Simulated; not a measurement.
Input file for Al2(mu-H)2(Me)4 (C4H14Al2), SMILES [CH3][AlH][CH3].[CH3][AlH][CH3] (of the two monomers; the molecule is their bridged dimer), neutral, multiplicity 1, CAM-B3LYP/def2-SVPD. Coordinates come from a B3LYP-D3(BJ)/def2-SVP optimisation. The isomer is the one that the SMILES or the coordinates give; other isomers of the formula were not compared.

Input:
```yaml
crystal:
  periodic: [false, false, false]
  atoms:
    - {symbol: Al, position_ang: [-0.00000000, -0.00000000, 1.31189082]}
    - {symbol: Al, position_ang: [0.00000000, 0.00000000, -1.31189082]}
    - {symbol: H, position_ang: [-1.15035172, -0.00000000, 0.00000000]}
    - {symbol: C, position_ang: [-0.00000000, 1.75620241, 2.18010747]}
    - {symbol: H, position_ang: [0.88665919, 1.88489196, 2.82482922]}
    - {symbol: H, position_ang: [0.00000000, 2.58189111, 1.44948850]}
    - {symbol: H, position_ang: [-0.88665917, 1.88489196, 2.82482923]}
    - {symbol: C, position_ang: [-0.00000000, -1.75620242, 2.18010747]}
    - {symbol: H, position_ang: [0.88665918, -1.88489198, 2.82482923]}
    - {symbol: H, position_ang: [-0.88665918, -1.88489197, 2.82482923]}
    - {symbol: H, position_ang: [0.00000000, -2.58189111, 1.44948849]}
    - {symbol: H, position_ang: [1.15035172, 0.00000000, -0.00000000]}
    - {symbol: C, position_ang: [0.00000000, 1.75620242, -2.18010747]}
    - {symbol: H, position_ang: [0.88665918, 1.88489197, -2.82482923]}
    - {symbol: H, position_ang: [-0.88665918, 1.88489198, -2.82482923]}
    - {symbol: H, position_ang: [-0.00000000, 2.58189111, -1.44948849]}
    - {symbol: C, position_ang: [0.00000000, -1.75620241, -2.18010747]}
    - {symbol: H, position_ang: [0.88665917, -1.88489196, -2.82482923]}
    - {symbol: H, position_ang: [-0.00000000, -2.58189111, -1.44948850]}
    - {symbol: H, position_ang: [-0.88665919, -1.88489196, -2.82482922]}
basis:
  gaussian:
    orbitals: def2-SVPD
hamiltonian:
  xc: {name: CAM-B3LYP}
```

Program output:

```
WARN dft: RAYON_NUM_THREADS=2 ignored (pool sized by the plan → 2); use --threads N
Functional definition: CAM-B3LYP
integrals: 0.29 GiB planned
2048 factors; their error is unknown
integrals: 0.31 GiB planned
921 factors; integrals over basis functions are off by at most 2.4e-6 eV
mean field: 2.59 GiB planned
mean field evaluation 1: about -17549.5003 eV, gradient 7.3e1 eV
mean field evaluation 2: about -17551.2288 eV, gradient 6.5e1 eV
mean field evaluation 4: about -17562.1140 eV, gradient 4.4e-1 eV
mean field evaluation 8: about -17562.1160 eV, gradient 1.2e-2 eV
mean field evaluation 16: about -17562.1502 eV, gradient 1.9e-5 eV
mean field -17562.15019895 eV, -645.3971157585 hartree, gradient 1.4e-5 eV, S^2 0.000000; 0 other end points of the search recorded, 0 dependent functions left out
reference -17562.15040642 eV, -645.3971233830 hartree; 32, 32 occupied and 208, 208 virtual orbitals, 2048 factors
Total energy: -17562.15040642 eV, -645.3971233830 hartree
```

The run converged.

Cost: very roughly 25 core-seconds.
